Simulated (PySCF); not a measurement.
Isomers of C5H10O3, one GFN2-xTB conformer each. Single-point energies are computed at PBE0/pcSseg-1 (PySCF, gas phase, no added dispersion term), electronic only.

```tsv
SMILES	GFN2-xTB relative energy (kJ/mol)
CCOCOC(C)=O	49.6
CCCOC(=O)OC	0.0
COC(=O)CCCO	67.0
CO[C@@H]1OC[C@H](C)O1	40.1
COCOCC(C)=O	141.3
```

Conformers: `[CH3:1][CH2:2][O:3][CH2:4][O:5][C:6]([CH3:7])=[O:8]` with C1–C2–O3–C4 65°, C2–O3–C4–O5 69°, O3–C4–O5–C6 -105°, C4–O5–C6–C7 179°; `[CH3:1][CH2:2][CH2:3][O:4][C:5](=[O:6])[O:7][CH3:8]` with C1–C2–C3–O4 180°, C2–C3–O4–C5 180°, C3–O4–C5–O6 0°, O4–C5–O7–C8 180°; `[CH3:1][O:2][C:3](=[O:4])[CH2:5][CH2:6][CH2:7][OH:8]` with C1–O2–C3–O4 1°, O2–C3–C5–C6 -153°, C3–C5–C6–C7 -159°, C5–C6–C7–O8 61°, C6–C7–O8–H 57°; `[CH3:1][O:2][C@@H:3]1[O:4][CH2:5][C@H:6]([CH3:7])[O:8]1` with C1–O2–C3–O4 -74°, O2–C3–O4–C5 -84°, C3–O4–C5–C6 -22°, O4–C5–C6–C7 122°, C5–C6–O8–C3 20°; `[CH3:1][O:2][CH2:3][O:4][CH2:5][C:6]([CH3:7])=[O:8]` with C1–O2–C3–O4 -67°, O2–C3–O4–C5 -66°, C3–O4–C5–C6 172°, O4–C5–C6–C7 4°.

Q: What does PBE0/pcSseg-1 give for the same structures?

A: 
| SMILES | PBE0/pcSseg-1 E (Eh) | PBE0/pcSseg-1 (kJ/mol) | GFN2-xTB (kJ/mol) | point group |
| --- | --- | --- | --- | --- |
| CCCOC(=O)OC | -421.72331 | 0.0 | 0.0 | Cs |
| COC(=O)CCCO | -421.71115 | 31.9 | 67.0 | C1 |
| CCOCOC(C)=O | -421.70954 | 36.1 | 49.6 | C1 |
| CO[C@@H]1OC[C@H](C)O1 | -421.68644 | 96.8 | 40.1 | C1 |
| COCOCC(C)=O | -421.67276 | 132.7 | 141.3 | C1 |

Both levels put the same isomer lowest; measured from each level's own lowest isomer, the values differ by up to 56.7 kJ/mol (CO[C@@H]1OC[C@H](C)O1: 40.1 against 96.8). As drawn, the lowest has a C(=O)–O unit, which the highest lacks. Neighbours about 10 kJ/mol apart or less (COC(=O)CCCO and CCOCOC(C)=O) can change places with a better method, another conformer or zero-point energy.

Q: Which frontier levels, dipoles and rotational constants go with these structures?

A: 
```json
{"SMILES": "CCCOC(=O)OC", "HOMO (eV, PBE0/pcSseg-1)": "-8.34", "LUMO (eV)": "1.31", "dipole (D)": "0.53", "A, B, C (MHz)": "8094, 816.6, 755.7"}
{"SMILES": "COC(=O)CCCO", "HOMO (eV, PBE0/pcSseg-1)": "-7.89", "LUMO (eV)": "0.46", "dipole (D)": "1.26", "A, B, C (MHz)": "5874, 834.6, 810.0"}
{"SMILES": "CCOCOC(C)=O", "HOMO (eV, PBE0/pcSseg-1)": "-7.80", "LUMO (eV)": "0.18", "dipole (D)": "1.06", "A, B, C (MHz)": "3453, 1351, 1156"}
{"SMILES": "CO[C@@H]1OC[C@H](C)O1", "HOMO (eV, PBE0/pcSseg-1)": "-7.56", "LUMO (eV)": "1.56", "dipole (D)": "1.28", "A, B, C (MHz)": "3493, 1688, 1488"}
{"SMILES": "COCOCC(C)=O", "HOMO (eV, PBE0/pcSseg-1)": "-7.30", "LUMO (eV)": "-0.55", "dipole (D)": "3.04", "A, B, C (MHz)": "4144, 973.0, 955.5"}
```

Timing: 5 timed runs behind this (PBE0/pcSseg-1 NMR shielding; inputs of 18 atoms) took 24 to 43 s of wall time each (median 26 s), on one thread of various AMD EPYC and Arm Neoverse processors. The hosts were shared, so the times are rough.
